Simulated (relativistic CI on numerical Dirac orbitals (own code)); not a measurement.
## Magnetism of Fm⁴⁺, 5f10, in a crystal field

Calculated by Dirac-Coulomb-Breit CI, KLI orbitals optimised for each configuration, QED by a radiative potential, valence Slater integrals scaled by 0.85, one configuration in a parametric crystal field (own radial code).

Field parameters in Wybourne normalisation; cubic f-shell fields have B⁴₄ = √(5/14) B⁴₀ and B⁶₄ = −√(7/2) B⁶₀. The field is a parameter set, without covalency.

S is read from ⟨S²⟩ = S(S + 1).

Powder χT (cm³ K mol⁻¹) by Van Vleck's formula, with temperature-independent terms:

```tsv
Field	2 K	5 K	10 K	20 K	50 K	100 K	200 K	300 K
D3d, B20 = -1070, B40 = -490, B43 = -1840, B60 = 2640, B63 = -1900, B66 = -2040 cm⁻¹	1.2	2.99	5.57	8	9.76	10.6	11.5	12
D3h, B20 = 1960, B40 = -1320, B60 = 350, B66 = 1230 cm⁻¹	7.01	8.1	8.96	10.1	11.7	12.4	12.9	13.1
D4h, B20 = 7300, B40 = -120, B44 = -1370, B60 = -1680, B64 = 470 cm⁻¹	9.15	9.25	9.4	9.72	10.7	11.8	12.7	13
Oh, B40 = -3770, B60 = 2140 cm⁻¹	7.98	9.22	9.49	9.64	10.1	10.8	11.7	12.1
Oh, B40 = 10340, B60 = 2920 cm⁻¹	0.264	0.659	1.32	2.64	6.22	9.19	10.7	11.2
Oh, B40 = 2450, B60 = 2760 cm⁻¹	0.534	1.34	2.67	5.18	8.9	10.2	11	11.5
```

Question: For D3h, B20 = 1960, B40 = -1320, B60 = 350, B66 = 1230 cm⁻¹: what effective moment follows at 300 K?

Answer: μ_eff = √(8χT) = 10.22 μB. The LS value g√(J(J + 1)) of the free ion's 5I_8 level is 10.61 μB. The level holds only 74 % of that term, so intermediate coupling accounts for much of any difference.
